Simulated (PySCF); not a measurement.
# Correlation energy of Al⁺ (aluminium, charge +1)

[Ne] 3p2, high-spin 3P determinant (an excited configuration). All numbers are calculated (PySCF 2.14, the non-relativistic Hamiltonian (point nucleus), in def2-TZVPPD). Frozen: [Ne]; 2 electrons correlated.

With two correlated electrons CCSD is exact within the correlated space (frozen core and kept virtual orbitals).

```
level  correlation energy (mhartree)
 CCSD                          -9.52
```

Diagnostics: T1 = 0.0020, D1 = 0.0028, largest double amplitude 0.057.

Q: Is a single reference adequate?

A: Yes: T1 lies below 0.03 and no double amplitude reaches 0.07.
